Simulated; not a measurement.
Reaction (formal exchange of groups at the Se–Zr bond): `[Cl][Zr]([Cl])([Cl])[SeH]` + `C#CC(C)O` → `CC(O)[SeH]` + `C#[C][Zr]([Cl])([Cl])[Cl]`

Gas-phase electronic energies from the program, PBE0-D4/def2-TZVP geometries. CCSD(T)/CBS adds triple-zeta CCSD(T) − MP2 to the extrapolated MP2 energy (def2 sets, frozen cores). Functionals use def2-TZVPP. def2 core potentials past Kr. For Se, Zr outer-core shells are correlated without core-valence functions, which leaves a few kJ/mol of doubt a bond. Scalar relativity is left out up to krypton. One conformer a species, not always the lowest.

`[Cl][Zr]([Cl])([Cl])[SeH]`:

Cartesian coordinates in Å:
```
Cl -1.134 -0.969 1.907
Zr 0.278 0.144 0.439
Cl 0.951 2.199 1.263
Cl 2.080 -1.237 -0.049
Se -0.987 0.659 -1.712
H -1.188 -0.797 -1.848
```

`C#CC(C)O`:

```xyz
11

C    -0.650   -0.236    2.206
C    -0.139   -0.151    1.123
C     0.509   -0.037   -0.184
C    -0.470   -0.250   -1.321
O     1.095    1.240   -0.365
H    -1.110   -0.310    3.163
H     1.286   -0.814   -0.236
H     0.057   -0.157   -2.272
H    -1.259    0.502   -1.279
H    -0.921   -1.241   -1.257
H     1.602    1.454    0.422
```

`CC(O)[SeH]`:

Z-matrix (Å, degrees):
```
C
C 1 1.511
H 1 1.090 2 111.1
H 1 1.097 2 110.0 3 119.7
H 1 1.092 2 110.5 3 -120.9
O 2 1.406 1 112.3 3 -179.7
Se 2 1.956 1 112.6 3 57.8
H 2 1.098 1 110.2 3 -55.7
H 6 0.963 2 107.9 1 46.9
H 7 1.469 2 94.2 1 53.8
```

`C#[C][Zr]([Cl])([Cl])[Cl]`:

Cartesian coordinates in Å:
```
C -1.487 -1.620 0.495
C -0.685 -0.746 0.228
Zr 0.734 0.799 -0.244
Cl 1.682 0.304 -2.303
Cl 2.349 0.829 1.420
Cl -0.401 2.821 -0.325
H -2.192 -2.387 0.729
```

```tsv
level	ΔE (kJ/mol)
PBE-D4	102.7
B2PLYP	102.0
PBE0	107.9
SCS-MP2/def2-QZVPP	99.7
```

Problem. What does CCSD(T)/CBS give? (An estimate is asked.)

Solution. The calculation gave: +101.7 kJ/mol. The listed levels differ from it by 1.0, 0.3, 6.2, -2.0 kJ/mol.

Largest T1 diagnostic among the species: 0.016.

From PBE to PBE0 (25 % exact exchange), in def2-TZVPP and without D4, ΔE moves by +5.2 kJ/mol.

CCSD(T)/CBS has its own doubt, a few kJ/mol and more with outer-core shells, so smaller differences from it don't rank the levels.

Wall times of runs on species here (6 to 11 atoms): PBE-D4/def2-TZVPP single point (4 runs), 1.9 to 3.8 s each; PBE0-D4/def2-TZVPP single point (4 runs), 1.9 to 7 s each; MP2/def2-QZVPP single point (4 runs), 16 to 24 s each; PBE0-D4/def2-TZVP relaxation (4 runs), 20 s to 2.2 min each; PBE0-D4/def2-TZVP vibrational analysis (3 runs), 1.8 to 3.1 min each; CCSD(T)/def2-TZVPP single point (4 runs), 98 s to 6.4 min each. They ran on 4 threads of Arm Neoverse V1 or Arm Neoverse V2. The hosts were shared, so the times are rough. The program was a development build.
